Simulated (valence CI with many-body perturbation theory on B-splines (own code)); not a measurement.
# E1 line list for Sg XCIII

Level of theory: configuration interaction combined with many-body perturbation theory (CI+MBPT): four valence electrons over a frozen Dirac-Fock core [Ne], radial functions for each j: 11 s, 11 p, 10 d, 8 f, 5 g, 2 h, with the one-electron correlation potential Σ1, the two-electron term Σ2, the three-electron term Σ3, Breit, model QED; selected CI, second order for the rest, scaled by the run's own slope (own B-spline code, finite nucleus).

The last digits are not significant, and no measured levels were compared; by estimate large intervals hold to a few tenths of a per cent, small ones and those within an open d or f shell to about a per cent. Among the levels kept, up to 700 cm⁻¹ of a level comes from second order outside the variational space, and about a tenth of that is noise between levels of different J, which matters for small intervals.

Lines 201 to 250 of 514 in falling wavelength, among levels below 64129 × 10³ cm⁻¹, chosen from the strongest by gf and those to the six lowest levels. Wavelengths and rates use the calculated energies. Electric multipoles are in the length gauge, E1 and E2 with the static RPA response of the core. Weak lines are less certain than strong ones. Lines between different terms over intervals too small for the method are left out, as are lines whose strength nearly cancels. The highest levels of a list are the least certain.

Levels are named by their leading jj configuration (3d3/2^4 stands for four electrons in 3d with j = 3/2), which in mixed levels can hold well under half, so a name can repeat and another be missing. Letters in brackets count levels of one name in rising energy.

```csv
λ vac (Å),Upper,Lower,A (s⁻¹),S (a.u.)
4.949,(3s 3p1/2 3p3/2 3d3/2) J=1 [a],(3s 3p1/2^2 3p3/2) J=2,1.29e+12,2.31e-04
4.948,(3s 3p1/2 3p3/2 3d5/2) J=2 [b],(3s^2 3p1/2 3d5/2) J=3,1.02e+13,3.06e-03
4.948,(3s 3p1/2 3d3/2 3d5/2) J=4 [a],(3s 3p1/2^2 3d5/2) J=3,8.21e+12,4.42e-03
4.947,(3p1/2 3p3/2^2 3d3/2) J=4,(3s 3p1/2 3p3/2 3d3/2) J=3 [b],6.55e+13,3.52e-02
4.944,(3s 3p3/2^2 3d3/2) J=1 [b],(3s^2 3p3/2 3d3/2) J=1,9.08e+12,1.62e-03
4.944,(3s 3p3/2 3d3/2^2) J=3 [b],(3s 3p1/2 3p3/2 3d3/2) J=2 [e],5.90e+13,2.46e-02
4.943,(3p1/2 3p3/2^2 3d3/2) J=1 [a],(3s 3p1/2 3p3/2 3d3/2) J=2 [c],1.51e+13,2.69e-03
4.943,(3s 3p3/2^2 3d3/2) J=1 [b],(3s^2 3p3/2 3d3/2) J=0,1.97e+13,3.51e-03
4.943,(3s 3p1/2 3p3/2 3d3/2) J=2 [e],(3s^2 3p1/2 3d3/2) J=1,2.99e+13,8.92e-03
4.942,(3s 3p3/2^2 3d3/2) J=2 [a],(3s 3p1/2 3p3/2^2) J=2 [b],2.77e+13,8.27e-03
4.942,(3s 3p3/2^2 3d5/2) J=2 [a],(3s^2 3p3/2 3d5/2) J=3,1.67e+13,4.98e-03
4.941,(3s 3p3/2 3d3/2^2) J=2 [d],(3s 3p1/2 3p3/2 3d3/2) J=2 [f],3.10e+13,9.21e-03
4.941,(3s 3p3/2 3d3/2^2) J=2 [b],(3s 3p1/2 3p3/2 3d3/2) J=1 [d],1.07e+13,3.18e-03
4.941,(3s 3p1/2 3p3/2 3d3/2) J=2 [b],(3s^2 3p1/2 3d3/2) J=2,1.20e+12,3.57e-04
4.940,(3p1/2^2 3p3/2 3d5/2) J=2,(3s 3p1/2^2 3d5/2) J=2,1.12e+13,3.34e-03
4.940,(3s 3p3/2 3d3/2^2) J=1 [b],(3s 3p1/2 3p3/2 3d3/2) J=2 [f],2.20e+13,3.92e-03
4.940,(3p1/2 3p3/2^3) J=1,(3s 3p1/2 3p3/2^2) J=1 [b],2.03e+13,3.62e-03
4.940,(3s 3p3/2^2 3d5/2) J=3 [b],(3s^2 3p3/2 3d5/2) J=3,4.33e+12,1.80e-03
4.939,(3s 3p3/2^2 3d5/2) J=1 [a],(3s^2 3p3/2 3d5/2) J=2,4.71e+13,8.39e-03
4.935,(3s 3p3/2^2 3d5/2) J=3 [a],(3s^2 3p3/2 3d5/2) J=2,3.98e+13,1.65e-02
4.934,(3s 3p3/2 3d3/2^2) J=3 [a],(3s 3p1/2 3p3/2 3d3/2) J=2 [d],6.01e+12,2.49e-03
4.934,(3p1/2 3p3/2 3d3/2^2) J=1,(3p1/2^2 3p3/2 3d3/2) J=1,9.37e+12,1.67e-03
4.933,(3s 3p1/2 3p3/2 3d5/2) J=3 [c],(3s^2 3p1/2 3d5/2) J=3,3.48e+12,1.44e-03
4.932,(3s 3p1/2 3p3/2 3d3/2) J=2 [b],(3s 3p1/2^2 3p3/2) J=1,1.78e+13,5.28e-03
4.930,(3s 3p1/2 3p3/2 3d3/2) J=3 [a],(3s 3p1/2^2 3p3/2) J=2,1.47e+12,6.09e-04
4.930,(3p1/2 3p3/2 3d3/2^2) J=2,(3s 3p1/2 3d3/2^2) J=3,5.68e+12,1.68e-03
4.928,(3s 3p3/2^2 3d5/2) J=2 [b],(3s^2 3p3/2 3d5/2) J=1,3.81e+13,1.12e-02
4.927,(3p1/2 3p3/2^2 3d3/2) J=1 [b],(3s 3p1/2 3p3/2 3d3/2) J=2 [e],2.66e+13,4.72e-03
4.927,(3s 3p1/2 3p3/2 3d5/2) J=4 [c],(3s^2 3p1/2 3d5/2) J=3,2.26e+13,1.20e-02
4.927,(3s 3p3/2^2 3d3/2) J=1 [a],(3s 3p1/2 3p3/2^2) J=1 [a],1.48e+13,2.63e-03
4.926,(3s 3p1/2 3p3/2 3d3/2) J=1 [d],(3s^2 3p1/2 3d3/2) J=1,1.08e+13,1.91e-03
4.926,(3s 3p3/2 3d3/2^2) J=2 [a],(3s 3p1/2 3p3/2 3d3/2) J=1 [b],7.91e+12,2.33e-03
4.925,(3s 3p1/2 3p3/2^2) J=0,(3s^2 3p1/2 3p3/2) J=1,1.43e+13,8.43e-04
4.925,(3s 3p3/2^2 3d5/2) J=4 [b],(3s^2 3p3/2 3d5/2) J=3,4.24e+13,2.25e-02
4.925,(3s 3p1/2 3p3/2 3d5/2) J=3 [c],(3s^2 3p1/2 3d5/2) J=2,3.75e+13,1.55e-02
4.924,(3s 3p3/2 3d3/2^2) J=3 [c],(3s 3p1/2 3p3/2 3d3/2) J=2 [f],1.98e+14,8.16e-02
4.921,(3s 3p1/2 3d3/2 3d5/2) J=4 [b],(3s 3p1/2^2 3d5/2) J=3,5.99e+12,3.17e-03
4.919,(3s 3p3/2^3) J=2,(3s^2 3p3/2^2) J=2,7.45e+13,2.19e-02
4.918,(3p1/2 3p3/2 3d3/2^2) J=1,(3p1/2^2 3p3/2 3d3/2) J=2,2.24e+13,3.94e-03
4.916,(3s 3p3/2 3d3/2^2) J=1 [c],(3s^2 3d3/2^2) J=0 [b],1.38e+14,2.42e-02
4.915,(3s 3p3/2^2 3d3/2) J=1 [a],(3s 3p1/2 3p3/2^2) J=2 [b],1.75e+13,3.08e-03
4.915,(3s^2 3d3/2^2) J=0 [a],(3s^2 3p1/2 3d3/2) J=1,2.44e+13,1.43e-03
4.913,(3s 3p1/2 3p3/2^2) J=2 [b],(3s^2 3p1/2 3p3/2) J=2,2.58e+13,7.54e-03
4.913,(3p1/2 3p3/2^2 3d3/2) J=3,(3s 3p1/2 3p3/2 3d3/2) J=2 [c],4.53e+13,1.86e-02
4.912,(3s 3p3/2^2 3d3/2) J=3 [b],(3s^2 3p3/2 3d3/2) J=2,7.65e+13,3.13e-02
4.911,(3p1/2 3p3/2^2 3d3/2) J=1 [c],(3s 3p1/2 3p3/2 3d3/2) J=1 [d],2.07e+13,3.63e-03
4.911,(3s 3p1/2 3p3/2 3d3/2) J=2 [c],(3s^2 3p1/2 3d3/2) J=2,2.05e+13,6.00e-03
4.910,(3p1/2^2 3p3/2 3d5/2) J=3,(3s 3p1/2^2 3d5/2) J=2,6.01e+12,2.46e-03
4.910,(3s 3p1/2 3p3/2 3d5/2) J=1 [b],(3s^2 3p1/2 3d5/2) J=2,1.75e+13,3.07e-03
4.907,(3p1/2 3p3/2^2 3d3/2) J=2 [b],(3s 3p1/2 3p3/2 3d3/2) J=1 [c],3.37e+13,9.83e-03
```

Timing: the run behind this took 2.2 min of wall time on one thread of AMD EPYC 7R43 (Zen 3). The host was shared with other jobs.
